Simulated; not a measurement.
A set of 12 reactions (bond dissociation), with CCSD(T)/CBS values in kJ/mol:

```
                                                      reaction     ΔE
                  `BC[SiH](N)F` → `[BH2]`• + `[CH2][SiH](N)F`•  465.1
                      `N[SiH2]OCF` → `[CH2]F`• + `N[SiH2][O]`•  457.3
                  `C#[C][GeH]([F])[F]` → F• + `C#[C][GeH][F]`•  567.1
`[SiH3][SiH2][GeH2][SiH3]` → `[SiH2][GeH2][SiH3]`• + `[SiH3]`•  331.8
                    `O[SiH2]O[SiH2]O` → H• + `O[SiH]O[SiH2]O`•  420.3
              `N[Si](O)([SiH3])Cl` → `N[Si](O)Cl`• + `[SiH3]`•  335.1
              `C#[C][GeH]([F])[F]` → `C#[C][Ge]([F])[F]`• + H•  394.8
                `O[SiH2]O[SiH2]O` → `[O][SiH2]O`• + `O[SiH2]`•  598.3
                          `C[Si](N)(N)Cl` → Cl• + `C[Si](N)N`•  511.8
                                `C[SiH](N)I` → I• + `C[SiH]N`•  379.7
                        `C[B](C)[InH2]` → `C[B]C`• + `[InH2]`•  293.0
            `C=C[SiH2][SiH2]C` → `[CH3]`• + `C=C[SiH2][SiH2]`•  375.6
```

Gas-phase electronic energies from the program, PBE0-D4/def2-TZVP geometries. CBS: MP2 limit from def2 TZ/QZ plus the TZ coupled-cluster correction, frozen cores. This one scheme is used for every species, atoms too. DFT in def2-TZVPP. B3LYP here is the variant with VWN-RPA as its local correlation; programs differ in this. Open shells (•) are unrestricted, without spin–orbit coupling. Spin–orbit coupling would lower the free atoms: a little for Cl, F; strongly for I. def2 core potentials past Kr. Bonds to Ge, I, In are less sure, by a few kJ/mol each and by 10 to 20 or more in all where they break to atoms, as the def2 sets lack core-valence functions. Scalar relativity is left out up to krypton. One conformer a species, not always the lowest.

Give the mean, mean absolute and largest difference (level minus CCSD(T)/CBS, kJ/mol) for: r2SCAN-D4, PBE0-D4, B3LYP-D4, ωB97X-V, PBE, r2SCAN, PBE0, MP2/def2-TZVPP, CCSD/def2-TZVPP, CCSD(T)/def2-TZVPP, SCS-MP2/def2-QZVPP, HF/CBS(def2), MP2/CBS(def2), CCSD/CBS(def2). (Estimate.)

The calculation gave: 
```tsv
level	mean	mean absolute	largest
r2SCAN-D4	-30.0	30.0	-47.2
PBE0-D4	-21.1	21.1	-40.4
B3LYP-D4	-24.9	24.9	-39.3
ωB97X-V	-5.0	8.0	-19.0
PBE	-29.8	29.8	-66.7
r2SCAN	-31.8	31.8	-50.0
PBE0	-26.8	26.8	-49.3
MP2/def2-TZVPP	3.0	12.0	26.6
CCSD/def2-TZVPP	-19.8	19.8	-32.7
CCSD(T)/def2-TZVPP	-12.3	12.3	-22.1
SCS-MP2/def2-QZVPP	6.3	6.7	21.7
HF/CBS(def2)	-119.6	119.6	-165.1
MP2/CBS(def2)	15.3	18.6	39.8
CCSD/CBS(def2)	-7.4	7.7	-11.8
```

The largest T1 diagnostic in the set is 0.019, for `[O][SiH2]O`• (customary mark 0.045).

CCSD(T)/CBS is a level of theory with its own doubt, and the functionals carry their triple-zeta basis error, so these figures describe this set and don't rank the functionals.

Wall times of runs on species here (3 to 15 atoms): PBE0-D4/def2-TZVPP single point (28 runs), 0.35 to 12 s each on 2 to 4 threads; r2SCAN-D4/def2-TZVPP single point (28 runs), 0.9 to 14 s each on 2 to 4 threads; wB97X-V/def2-TZVPP single point (28 runs), 1.1 to 25 s each on 2 to 4 threads; MP2/def2-QZVPP single point (19 runs), 6 to 64 s each on 2 to 4 threads, plus one NVIDIA H100 GPU for one of the runs; PBE0-D4/def2-TZVP relaxation (28 runs), 1.4 to 87 s each on 2 to 4 threads, plus one NVIDIA H100 GPU for one of the runs; PBE0-D4/def2-TZVP vibrational analysis (26 runs), 1.7 s to 5 min each on 2 to 4 threads. They ran on various AMD EPYC, Arm Neoverse and Intel Xeon processors (where recorded). Some hosts and some GPUs were shared, so the times are rough. The program was a development build.
